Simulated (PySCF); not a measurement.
# Yb(III) with different ligands

Computed with PySCF 2.14.0, PBE0, def2-SVP on the ligands, density fitting, scalar-relativistic core potentials, no spin-orbit coupling, vacuum. The metal has lcecp-1-SVP with ECP59. Each complex is relaxed within the symmetry of a template of the same shape. Distances are means of the shortest metal–ligand contacts, charges and spins Mulliken's; removal energies are rigid, with the ligand's formal charge and no counterpoise, so too large; for an anion taken off a cation in vacuum most of it is the attraction of opposite charges, and multiply charged cations can part far more cheaply with an electron moved from ligand to metal. lcecp potentials hold a fixed number of 4f electrons in the core, out of states, spins and gaps. Ligands: NCS thiocyanate bound by N.

```csv
complex,point group,M–first ligand (Å),charge on M (e),removal of one first-named ligand (eV),"strongest infrared band, degenerate modes summed (cm⁻¹)",unstable modes (below −25 cm⁻¹)
[Yb(NCS)2]+,C2v,2.032,1.41,13.43,2007,0
[Yb(CH3)2]+,C2,2.223,1.21,16.16,483,0
[YbF2]+,C2v,1.892,1.64,18.12,672,0
[Yb(OCH3)2]+,C2,1.916,1.40,16.75,–,2 (soft)
[YbI2]+,C2v,2.688,1.07,13.00,224,0
[Yb(BH4)2]+,C2,2.105,0.91,14.22,2192,"0 (lowest -15 cm⁻¹, within noise)"
```

Problem. What does the calculation give for [Yb(SH)2]+?

Solution. point group: C2, nearly planar, M–first ligand (Å): 2.435, charge on M (e): 1.07, removal of one first-named ligand (eV): 14.82, strongest infrared band, degenerate modes summed (cm⁻¹): 412, unstable modes (below −25 cm⁻¹): 0.
```xyz
5

Yb    0.0000    0.0000   -0.7105
S     1.8618   -0.0696    0.8579
H     2.8420   -0.2430   -0.0678
S    -1.8618    0.0696    0.8579
H    -2.8420    0.2430   -0.0678
```

Members with unstable modes aren't minima as they stand: saddle points kept by symmetry or, where the modes are soft, flat surfaces and noise. Moved off a saddle point of the template and relaxed again: [Yb(CH3)2]+, [Yb(OCH3)2]+. One start shape was tried for each, so a minimum needn't be the lowest isomer.

Timing: 28 timed runs behind this (inputs of 3 to 11 atoms) took 0.3 s to 2.7 min of wall time each (median 13 s), on 2 threads of various Arm Neoverse and Intel Xeon processors. The hosts were shared with other jobs, which can slow a run.
